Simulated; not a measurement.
Species: Hs VII. Configuration: [Rn] 5f14 6d2.

Calculated with a radial shooting solver on a logarithmic mesh with Libxc functionals: Dirac Kohn-Sham, BLYP, spin-unpolarised, spherical densities, point nucleus; open shells fill j = l - 1/2 first.

Energy parts (eV):
| part | energy |
|---|---|
| total | -1168977.00 |
| kinetic | 1633010.27 |
| electron-nucleus | -3198234.51 |
| Hartree | 414046.26 |
| exchange-correlation | -17799.02 |

Orbitals (lengths in bohr, moments of r in powers of bohr; r(max) is where P^2 peaks; r(90%) holds 90 % of the orbital's charge):
| orbital | occ. | eigenvalue (eV) | r(90%) | <r> | <r^2> | r(max) | small-component weight |
|---|---|---|---|---|---|---|---|
| 1s1/2 | 2 | -174582.3 | 0.0198 | 0.01044 | 0.0001581 | 0.005743 | 1.90e-01 |
| 2s1/2 | 2 | -34907.22 | 0.0692 | 0.04296 | 0.002267 | 0.03694 | 4.64e-02 |
| 2p1/2 | 2 | -33779.24 | 0.0589 | 0.03382 | 0.001494 | 0.02477 | 4.65e-02 |
| 2p3/2 | 4 | -24910.26 | 0.0759 | 0.04655 | 0.002647 | 0.03612 | 3.59e-02 |
| 3s1/2 | 2 | -9297.049 | 0.169 | 0.1134 | 0.01492 | 0.1059 | 1.62e-02 |
| 3p1/2 | 2 | -8795.585 | 0.161 | 0.1055 | 0.01317 | 0.09701 | 1.61e-02 |
| 3p3/2 | 4 | -6667.995 | 0.193 | 0.1282 | 0.01917 | 0.1191 | 1.30e-02 |
| 3d3/2 | 4 | -5948.350 | 0.171 | 0.1095 | 0.01409 | 0.09031 | 1.29e-02 |
| 3d5/2 | 6 | -5570.155 | 0.179 | 0.1158 | 0.01562 | 0.09580 | 1.22e-02 |
| 4s1/2 | 2 | -2645.218 | 0.350 | 0.2439 | 0.06739 | 0.2348 | 6.23e-03 |
| 4p1/2 | 2 | -2411.515 | 0.349 | 0.2403 | 0.06599 | 0.2298 | 6.12e-03 |
| 4p3/2 | 4 | -1814.426 | 0.407 | 0.2823 | 0.09057 | 0.2706 | 4.91e-03 |
| 4d3/2 | 4 | -1468.495 | 0.405 | 0.2742 | 0.08660 | 0.2567 | 4.68e-03 |
| 4d5/2 | 6 | -1368.919 | 0.420 | 0.2856 | 0.09371 | 0.2674 | 4.43e-03 |
| 4f5/2 | 6 | -913.7983 | 0.405 | 0.2655 | 0.08152 | 0.2199 | 4.08e-03 |
| 4f7/2 | 8 | -884.9702 | 0.412 | 0.2709 | 0.08468 | 0.2244 | 3.97e-03 |
| 5s1/2 | 2 | -709.5453 | 0.685 | 0.4866 | 0.2651 | 0.4706 | 2.30e-03 |
| 5p1/2 | 2 | -609.2867 | 0.706 | 0.4976 | 0.2785 | 0.4775 | 2.18e-03 |
| 5p3/2 | 4 | -443.6042 | 0.826 | 0.5823 | 0.3808 | 0.5557 | 1.70e-03 |
| 5d3/2 | 4 | -302.6621 | 0.899 | 0.6223 | 0.4392 | 0.5784 | 1.46e-03 |
| 5d5/2 | 6 | -278.8745 | 0.937 | 0.6488 | 0.4772 | 0.6013 | 1.36e-03 |
| 5f5/2 | 6 | -116.2030 | 1.20 | 0.7870 | 0.7245 | 0.6640 | 9.20e-04 |
| 5f7/2 | 8 | -111.6640 | 1.23 | 0.8062 | 0.7607 | 0.6776 | 8.82e-04 |
| 6s1/2 | 2 | -175.8341 | 1.43 | 1.017 | 1.152 | 0.9512 | 6.38e-04 |
| 6p1/2 | 2 | -142.0894 | 1.56 | 1.096 | 1.342 | 1.009 | 5.47e-04 |
| 6p3/2 | 4 | -109.8333 | 1.86 | 1.312 | 1.919 | 1.202 | 3.86e-04 |
| 6d3/2 | 2 | -71.0567 | 2.34 | 1.618 | 2.938 | 1.436 | 2.49e-04 |
| 6d5/2 | 0 | -67.9520 | 2.43 | 1.689 | 3.196 | 1.502 | 2.29e-04 |

The highest occupied level is 6d3/2 at -71.057 eV. Summed over all electrons, <r^2> = 39.21 bohr^2, which gives a Langevin (diamagnetic) susceptibility term of -31.1 x 10^-6 cm^3/mol. For comparison, the ionisation energy in NIST's Atomic Spectra Database is 78.1 eV (semi-empirical). In exact Kohn-Sham theory the highest level is minus the ionisation energy, but local and semilocal functionals leave it too shallow, through self-interaction and a potential that decays too fast; potentials with the right tail come closer. The density falls to 0.001 e/bohr^3 at r = 3.02 bohr.

Beside tabulated values, note that spin-unpolarised runs miss the spin-polarisation part of the exchange energy of open shells.

Time and hardware: the calculation behind this took 0.33 s on one thread (processor not recorded).
